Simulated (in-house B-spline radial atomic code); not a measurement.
Spin-orbit splittings of orbital energies (j = l + 1/2 less j = l - 1/2) and ratios of mean radii (lower j over upper j) along the 100-electron series, configuration [Rn] 5f14. Computed with a B-spline radial code for spherical atoms: Dirac-Hartree-Fock, average of the configuration, finite nuclei.

For ions that NIST doesn't list, the configuration is carried over from the isoelectronic series.

```
  ion    Z  splitting of 5p (eV)  radius ratio of 5p  splitting of 6p (eV)  radius ratio of 6p  splitting of 4f (eV)  radius ratio of 4f
Rg11+  111                201.56             0.85283                48.937             0.84914                34.015             0.97954
Cn12+  112                214.97             0.84988                53.799             0.84845                 35.76              0.9792
Fl14+  114                244.38             0.84373                64.603             0.84621                39.451              0.9785
Mc15+  115                260.48             0.84051                70.592              0.8447                41.399             0.97815
Lv16+  116                277.59             0.83719                77.001             0.84298                43.418             0.97779
Ts17+  117                295.78             0.83376                83.861             0.84105                 45.51             0.97743
Og18+  118                315.11             0.83022                91.202             0.83891                47.676             0.97707
```

Q: With what power of Z does the column «splitting of 4f (eV)» change over this range?

A: A fit of the logarithm of its size against log Z from Z = 111 to 118 has slope 5.52. An unscreened hydrogenic electron would give 4 at low Z; screening makes the apparent power larger near the neutral end, and relativity raises it again at high Z.

Time and hardware: 7 timed runs behind this took 1.2 to 2.4 s of wall time each (median 1.6 s), on one thread (processor not recorded).
